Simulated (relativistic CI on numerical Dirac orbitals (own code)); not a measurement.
# Lr34+: q coefficients and field-shift factors

Method of calculation: Dirac-Coulomb-Breit CI, KLI orbitals optimised for each configuration, derivatives by finite differences, unscaled Slater integrals, QED left out (own radial code, finite nucleus).

Configurations in the expansion (outside the closed core [Kr] 4d10 4f14): 5s2 5p6 5d, 5s2 5p6 5f, 5s2 5p5 5d2, 5s2 5p6 6s, 5s2 5p5 5d 5f, 5s 5p6 5d2, 5s2 5p6 6p. Double excitations out of closed p, d and f shells are left out; levels of such configurations are missing from the list, as are those of other unlisted configurations, and high levels can miss mixing partners.

With x = (α/α₀)² − 1 an excitation energy changes as ω = ω₀ + qx; K = 2q/ω₀ is the relative enhancement. Terms are leading LS components, so labels can repeat. The field-shift factor is F = δν/δ⟨r²⟩ for the transition from the lowest level.

Lowest level 5s2 5p6 5d 2D_3/2.

```csv
Level,ω₀ (cm⁻¹),q (cm⁻¹),F (GHz/fm²)
5s2 5p6 5d 2D_5/2,197119,200800,39.8
5s2 5p5 5d2 4D°_3/2,1079996,64870,105
5s2 5p5 5d2 4D°_1/2,1086041,76700,106
5s2 5p5 5d2 4F°_5/2,1103283,68530,106
5s2 5p5 5d2 2G°_7/2,1113636,63660,105
5s2 5p5 5d2 2P°_3/2,1160269,72680,108
5s2 5p5 5d2 4D°_5/2,1259585,262800,143
5s2 5p5 5d2 4G°_9/2,1281181,263400,145
5s2 5p5 5d2 4F°_7/2,1283964,267200,146
5s2 5p5 5d2 4D°_3/2,1295588,268700,144
5s2 5p5 5d2 4P°_5/2,1298518,267300,145
5s2 5p5 5d2 2H°_11/2,1308413,265500,147
5s2 5p5 5d2 2G°_7/2,1311612,263600,145
5s2 5p5 5d2 2S°_1/2,1322678,265500,144
5s2 5p5 5d2 2F°_7/2,1338659,266600,148
5s2 5p5 5d2 4D°_5/2,1341994,264300,147
5s2 5p5 5d2 4S°_3/2,1348531,266300,147
5s2 5p5 5d2 2G°_9/2,1355759,266100,148
5s2 5p5 5d2 2F°_5/2,1404260,255200,149
5s2 5p5 5d2 2D°_3/2,1437665,293600,106
5s2 5p5 5d2 2P°_1/2,1477375,278900,130
5s2 5p5 5d2 4G°_11/2,1478515,459800,185
5s2 5p5 5d2 2D°_5/2,1492790,464000,184
```

At this charge energies of transitions that change n are usually good to better than 1 %, and those within a shell (Δn = 0) to a few per cent.

(1) Which transition from the lowest level has the largest |K|?

## Answers

(1) 5s2 5p6 5d 2D_5/2 at 197119 cm⁻¹, K = 2.04.
